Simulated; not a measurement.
A set of 12 reactions (atomization), with CCSD(T)/CBS values in kJ/mol:

```
                                           reaction      ΔE
         `N/C=N/C(=S)S` → 2 C• + 4 H• + 2 N• + 2 S•  3770.7
         `[SiH3]C/C=C/Cl` → 3 C• + Cl• + 7 H• + Si•  4387.1
     `[CH3][SnH2][CH2]Cl` → 2 C• + Cl• + 7 H• + Sn•  3524.5
            `[SiH3]CC[SiH3]` → 2 C• + 10 H• + 2 Si•  4727.4
     `N[SiH](O)[SnH3]` → 7 H• + N• + O• + Si• + Sn•  3423.5
                `CNBBr` → B• + Br• + C• + 5 H• + N•  3300.1
  `NB(Br)O[SiH3]` → B• + Br• + 5 H• + N• + O• + Si•  3679.7
`C[SiH](F)N=C=O` → 2 C• + F• + 4 H• + N• + O• + Si•  4324.7
                      `Cn1cccc1` → 5 C• + 7 H• + N•  5686.2
     `C[Si](C)(C)[GaH2]` → 3 C• + Ga• + 11 H• + Si•  5547.0
       `C[Si](C)(Cl)Cl` → 2 C• + 2 Cl• + 6 H• + Si•  4067.4
    `B[Si](C)(N)F` → B• + C• + F• + 7 H• + N• + Si•  4398.9
```

Calculated with an electronic-structure code (gas phase, PBE0-D4/def2-TZVP geometries, no zero-point term in ΔE). CCSD(T)/CBS adds triple-zeta CCSD(T) − MP2 to the extrapolated MP2 energy (def2 sets, frozen cores). This one scheme is used for every species, atoms too. Double bonds are as drawn, so ΔE can hold a change between cis and trans. Functionals use def2-TZVPP. B3LYP here is the variant with VWN-RPA as its local correlation; programs differ in this. No spin–orbit coupling; open shells (•) take unrestricted orbitals. Spin–orbit coupling would lower the free atoms: a little for B, C, Cl, F, O, S, Si; clearly for Br, Ga; strongly for Sn. Elements past krypton have def2 core potentials. Bonds to Br, Ga, Sn are less sure, by a few kJ/mol each and by 10 to 20 or more in all where they break to atoms, as the def2 sets lack core-valence functions. Scalar relativity is left out up to krypton. Each species was taken in one conformer, which may not be the lowest.

Task: Give the mean, mean absolute and largest difference (level minus CCSD(T)/CBS, kJ/mol) for: PBE-D4, r2SCAN-D4, PBE0-D4, B3LYP-D4, ωB97X-V, ωB97M-V, r2SCAN, B3LYP, HF/def2-TZVPP, MP2/def2-TZVPP, CCSD(T)/def2-TZVPP, HF/def2-QZVPP, SCS-MP2/def2-QZVPP, HF/CBS(def2). (Best estimate.)

Result: Computed: 
```json
{"level": "PBE-D4", "mean": "73.2", "mean absolute": "79.0", "largest": "228.8"}
{"level": "r2SCAN-D4", "mean": "10.1", "mean absolute": "21.8", "largest": "49.0"}
{"level": "PBE0-D4", "mean": "8.3", "mean absolute": "34.8", "largest": "104.3"}
{"level": "B3LYP-D4", "mean": "1.5", "mean absolute": "19.3", "largest": "45.4"}
{"level": "ωB97X-V", "mean": "16.1", "mean absolute": "16.7", "largest": "42.6"}
{"level": "ωB97M-V", "mean": "13.5", "mean absolute": "18.8", "largest": "51.0"}
{"level": "r2SCAN", "mean": "3.8", "mean absolute": "19.1", "largest": "-46.9"}
{"level": "B3LYP", "mean": "-39.2", "mean absolute": "39.4", "largest": "-72.4"}
{"level": "HF/def2-TZVPP", "mean": "-1134.9", "mean absolute": "1134.9", "largest": "-1563.9"}
{"level": "MP2/def2-TZVPP", "mean": "-54.1", "mean absolute": "56.6", "largest": "-116.6"}
{"level": "CCSD(T)/def2-TZVPP", "mean": "-111.3", "mean absolute": "111.3", "largest": "-141.6"}
{"level": "HF/def2-QZVPP", "mean": "-1128.8", "mean absolute": "1128.8", "largest": "-1557.2"}
{"level": "SCS-MP2/def2-QZVPP", "mean": "8.6", "mean absolute": "21.1", "largest": "54.9"}
{"level": "HF/CBS(def2)", "mean": "-1127.8", "mean absolute": "1127.8", "largest": "-1556.2"}
```

The largest T1 diagnostic in the set is 0.019, for `N/C=N/C(=S)S` (customary mark 0.02).

CCSD(T)/CBS is a level of theory with its own doubt, and the functionals carry their triple-zeta basis error, so these figures describe this set and don't rank the functionals.

Wall-clock times of runs on species here (9 to 16 atoms): PBE-D4/def2-TZVPP single point (12 runs), 1.9 to 3.3 s each on 2 to 4 threads, plus one NVIDIA H100 GPU for one of the runs; r2SCAN-D4/def2-TZVPP single point (12 runs), 3.2 to 6.5 s each on 2 to 4 threads, plus one NVIDIA H100 GPU for one of the runs; B97M-V/def2-TZVPP single point (7 runs), 3.8 to 12 s each on 2 to 4 threads, plus one NVIDIA H100 GPU for one of the runs; wB97M-V/def2-TZVPP single point (12 runs), 6.5 to 16 s each on 2 to 4 threads, plus one NVIDIA H100 GPU for one of the runs; PBE0-D4/def2-TZVP relaxation (12 runs), 17 to 67 s each on 2 to 4 threads, plus one NVIDIA H100 GPU for one of the runs; PBE0-D4/def2-TZVP vibrational analysis (6 runs), 95 s to 3.4 min each on 4 threads. They ran on various AMD EPYC and Arm Neoverse processors (where recorded). Some hosts and some GPUs were shared, so the times are rough. The program was a development build.
